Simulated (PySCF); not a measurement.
## Bonding in `C#CC#CC(=O)OC=O`

C6H2O3.
Numbering: `[CH:1]#[C:2][C:3]#[C:4][C:5](=[O:6])[O:7][CH:8]=[O:9]` (hydrogens: H10 on C1; H11 on C8)

Bond orders from the PBE0/pcSseg-1 density (PySCF). One conformer (not necessarily the lowest) at the GFN2-xTB geometry, without solvent, vibrations or thermal averaging.

(1) How far do the computed orders between heavy atoms stray from the drawn ones?

(2) Give the Mayer order of every bond, beside its length.

Results:

(1) The largest departure is 1.166, at C3–C4 (drawn triple, 1.834). Drawn double or triple, more than 0.30 short of the drawn order: C1–C2 (2.234) and C3–C4 (1.834).

(2) 
```json
{"bond": "C1–C2", "drawn as": "triple", "length (Å)": "1.206", "Mayer order": "2.234"}
{"bond": "C2–C3", "drawn as": "single", "length (Å)": "1.354", "Mayer order": "0.950"}
{"bond": "C3–C4", "drawn as": "triple", "length (Å)": "1.212", "Mayer order": "1.834"}
{"bond": "C4–C5", "drawn as": "single", "length (Å)": "1.429", "Mayer order": "1.114"}
{"bond": "C5–O6", "drawn as": "double", "length (Å)": "1.191", "Mayer order": "2.012"}
{"bond": "C5–O7", "drawn as": "single", "length (Å)": "1.393", "Mayer order": "0.922"}
{"bond": "O7–C8", "drawn as": "single", "length (Å)": "1.350", "Mayer order": "1.000"}
{"bond": "C8–O9", "drawn as": "double", "length (Å)": "1.183", "Mayer order": "2.070"}
{"bond": "C1–H10", "drawn as": "single", "length (Å)": "1.049", "Mayer order": "1.119"}
{"bond": "C8–H11", "drawn as": "single", "length (Å)": "1.105", "Mayer order": "0.940"}
```

By pair of heavy elements: C–C: lowest C2–C3 (0.950, 1.354 Å), highest C1–C2 (2.234, 1.206 Å); in 1 of the 6 pairs the longer bond (by over 0.003 Å) has the higher order (by 0.02 or more). C–O: lowest C5–O7 (0.922, 1.393 Å), highest C8–O9 (2.070, 1.183 Å).

Q: Sum the orders of all bonds at each heavy atom with more than one neighbour and set the sums beside the valence in the SMILES.

A: C1 3.353 (drawn 4), C2 3.184 (drawn 4), C3 2.784 (drawn 4), C4 2.948 (drawn 4), C5 4.048 (drawn 4), O7 1.922 (drawn 2), C8 4.010 (drawn 4). Orders between atoms that aren't bonded are not in these sums.

Mayer orders depend on the basis set.

Shape of the structure used: `[CH:1]#[C:2][C:3]#[C:4][C:5](=[O:6])[O:7][CH:8]=[O:9]`: C4–C5–O7–C8 180°, C5–O7–C8–O9 0°.

Timing: the PBE0/pcSseg-1 NMR shielding run behind this (11 atoms in its input) needed 19 s of wall time on one thread of Arm Neoverse V1, with a peak memory of 0.72 GiB. The host was shared with other jobs.
